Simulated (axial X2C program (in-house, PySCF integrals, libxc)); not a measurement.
## What spin–orbit coupling does to DsF⁺

Computed with an axial X2C code built on PySCF integrals. Spin-free means the one-electron spin-free X2C Hamiltonian; two-component (2c) means X2C with spin–orbit coupling and atomic mean-field two-electron Coulomb and Gaunt terms, so the difference of the two also holds small scalar two-electron terms. Basis: Ds dyall-v2z [12s14p11d8f], F dyall-v2z [5s4p1d] (cores contracted in-house); Gaussian nuclei, density fitting, unrestricted open shells. Masses: Ds 281 u (mass number), F 18.998 u.

Spin-free state: M_S = 1, Λ = 3 (beyond evenly filled blocks: π+α, π+β, π-α, δ+α, δ+β, δ-α); fragments Ds+ + F.

| level | Re (Å) | ωe (cm⁻¹) | De (eV) | μ (D) |
| --- | --- | --- | --- | --- |
| LDA | 1.826 | 794.7 | 4.003 | -1.02 |

Dipoles are positive if F is the positive end and refer to the centre of mass.

Two-component determinant lowest at the distance of the search:

Ω = 4 (⟨Sz⟩ = 1.03, ⟨Lz⟩ = 2.97 at LDA); fragments Ds+ + F.

```json
{"level": "LDA", "Re (Å)": "1.843", "ωe (cm⁻¹)": "739.4", "De (eV)": "4.091", "μ (D)": "-0.85"}
```

Q: From the two tables, how do the constants change at the LDA level (2c against spin-free)?

A: At the LDA level Re increases by 0.017 Å and ωe falls by 55.3 cm⁻¹; De changes by 0.088 eV.

The state is a single determinant with fixed occupations, the lowest that a limited PBE0 search found. De is counted from the lowest determinant-based energies of the atoms at the same level, without counterpoise correction. Density functionals use the spin component along the axis (collinear). PBE0 can misorder states that lie within some tenths of an eV, so this need not be the ground state of the molecule. The nearest other spin-free determinant of the search, M_S = 1, Λ = 1, lies 0.12 eV up at the distance of the search. Without a current term, density functionals place determinants with orbital angular momentum somewhat too high. With several unpaired electrons one determinant need not be a pure state. At some level and bond length an empty orbital lies below a filled one.

Run times: of two timed runs behind this (inputs of 2 atoms), the shorter took 2 s of wall time and the longer 2.3 s, on one thread of Arm Neoverse V2. The hosts were shared, so the times are rough.
